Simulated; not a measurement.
`C#CBN=C` + `[ZnH2]` → `C#C[BH][ZnH]` + `C=N` at 298.15 K and 1 bar (formal exchange of groups at a B–N bond).

Gas-phase electronic energies from the program, PBE0-D4/def2-TZVP geometries. CCSD(T)/CBS adds triple-zeta CCSD(T) − MP2 to the extrapolated MP2 energy (def2 sets, frozen cores). This one scheme is used for every species. Scalar relativity is left out up to krypton. One conformer a species, not always the lowest.

```csv
species,CCSD(T)/CBS energy (Eh),H − E (kJ/mol),S (J/(mol·K))
`C#CBN=C`,-196.00015,182.6,311.5
`[ZnH2]`,-1779.54550,39.9,200.9
`C#C[BH][ZnH]`,-1880.97729,113.8,315.9
`C=N`,-94.52360,115.3,227.0
```

H − E and S are ideal-gas, rigid-rotor, harmonic terms from PBE0-D4/def2-TZVP, for one conformer and one mirror image of each species. 1 Eh = 2625.50 kJ/mol, R = 8.31446 J/(mol·K).

**Question.** By hand: ΔE, ΔH, ΔS and ΔG.

**Answer.** ΔE = (-1880.97729) + (-94.52360) − (-196.00015) − (-1779.54550) = 0.04476 Eh = 117.5 kJ/mol. Δ(H − E) = 113.8 + 115.3 − 182.6 − 39.9 = 6.6, so ΔH = 124.1 kJ/mol. ΔS = 315.9 + 227.0 − 311.5 − 200.9 = 30.5 J/(mol·K). ΔG = 124.1 − 298.15 × (30.5)/1000 = 115.0 kJ/mol.

**Question.** By hand: the equilibrium constant, and the temperature at which ΔG would vanish if ΔH and ΔS stayed fixed.

**Answer.** log₁₀ K = −ΔG/(RT ln 10) = -20.1. ΔG = 0 at ΔH/ΔS = 4069 K, far beyond where these terms or the molecules hold.

ΔH outweighs TΔS. A doubt of 5 kJ/mol in ΔE shifts log₁₀ K by 0.9 here. Other conformers and mirror images would add mixing entropy, several J/(mol·K) or more a flexible species. These are equilibria of isolated gas molecules and say nothing of rates. Largest T1 diagnostic: 0.016 (customary marks: 0.02 for closed shells, 0.045 for open ones).

Wall-clock times of runs on species here (3 to 9 atoms): PBE0-D4/def2-TZVP relaxation (4 runs), 3.4 to 66 s each; PBE0-D4/def2-TZVP vibrational analysis (4 runs), 9 s to 3.9 min each. They ran on 2 threads of Arm Neoverse V2 or Intel Xeon at 2.7 GHz (where recorded). Some hosts were shared with other jobs. The program was a development build.
